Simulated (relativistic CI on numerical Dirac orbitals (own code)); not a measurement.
## Radial parameters of Ds58+

Calculated at this level of theory: Dirac-Coulomb-Breit CI, KLI orbitals optimised for each configuration, model QED (radiative potential, 1s self-energy scaled to tabulated hydrogen-like ionisation energies), unscaled Slater integrals (own radial code, finite nucleus).

Slater integrals F^k, G^k are unscaled and averaged over j, outside the closed core [Ar] 3d10 4p6 4d10; ζ comes from projecting the Hamiltonian with its Breit term on Σ l·s of the shell.

- 4s2 4f6: F^2(4f,4f) = 455230, F^4(4f,4f) = 299000, F^6(4f,4f) = 219420, ζ(4f) = 89238 cm⁻¹; <r>(4f) = 0.2345, <r^2>(4f) = 0.06231 (bohr units).
- 4s2 4f5 5s: F^2(4f,4f) = 457520, F^4(4f,4f) = 300590, F^6(4f,4f) = 220620, ζ(4f) = 90298, G^3(4f,5s) = 63206 cm⁻¹; <r>(4f) = 0.2334, <r^2>(4f) = 0.06176, <r>(5s) = 0.4064, <r^2>(5s) = 0.1849 (bohr units).
- 4s2 4f4 5s2: F^2(4f,4f) = 459930, F^4(4f,4f) = 302270, F^6(4f,4f) = 221890, ζ(4f) = 91366 cm⁻¹; <r>(4f) = 0.2324, <r^2>(4f) = 0.06119 (bohr units).

Averages of the first 7 configurations, taken without configuration mixing, which lowers the lowest level and can move excited configurations by several eV; other configurations of the list can lie among them:

| Configuration | Parity | States | Average energy above the lowest level (eV) |
| --- | --- | --- | --- |
| 4s2 4f6 | even | 3003 | 149.9 |
| 4s2 4f5 5s | odd | 4004 | 762.0 |
| 4s2 4f4 5s2 | even | 1001 | 1393.1 |
| 4s 4f7 | odd | 6864 | 2063.5 |
| 4f8 | even | 3003 | 3982.0 |
| 4s2 4f5 6s | odd | 4004 | 1847.3 |
| 4f6 5s2 | even | 3003 | 5229.2 |

The run behind this took 2 s of wall time on one thread (processor not recorded).
